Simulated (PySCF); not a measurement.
Intended: C₂HO, doublet, at a GFN2-xTB geometry, PBE/6-31+G*, TDA (PySCF).

PySCF was given this input:
```python
from pyscf import gto, scf, dft, tdscf

mol = gto.Mole()
mol.atom = '''
    C     0.020962   -0.291180   -1.196607
    C     0.004407    0.004021    0.017111
    H     0.107673   -0.539854   -2.209945
    O    -0.032486    0.282851    1.160865
'''
mol.basis = '6-31+g*'
mol.charge = 0
mol.spin = 1
mol.verbose = 3
mol.build()

mf = dft.UKS(mol)
mf.xc = 'pbe'
mf.max_cycle = 2
mf.kernel()
td = mf.TDA()
td.nstates = 5
td.kernel()
td.analyze()
```

The log (banner, timings and long lists left out):

```
SCF not converged.
SCF energy = -150.959083606867 after 2 cycles  <S^2> = 0.75188358  2S+1 = 2.0018827

WARN: Ground state SCF is not converged

Excitation energies (eV)
[0.08754216 3.45592358 3.85048367 4.05776355 4.72690932]

** Excitation energies and oscillator strengths **
Excited State   1:      0.08754 eV  14162.80 nm  f=0.0000
Excited State   2:      3.45592 eV    358.76 nm  f=0.0023
Excited State   3:      3.85048 eV    322.00 nm  f=0.0007
Excited State   4:      4.05776 eV    305.55 nm  f=0.0145
Excited State   5:      4.72691 eV    262.29 nm  f=0.0001
```

Question: Find the mistake and give the fix.

Answer: The response ran on an unconverged SCF. The run doesn't converge: `WARN: Ground state SCF is not converged`. Mend: converge the SCF first.
```diff
 mf.xc = 'pbe'
-mf.max_cycle = 2
 mf.kernel()
```
The mended run converges to -151.75284 Eh.
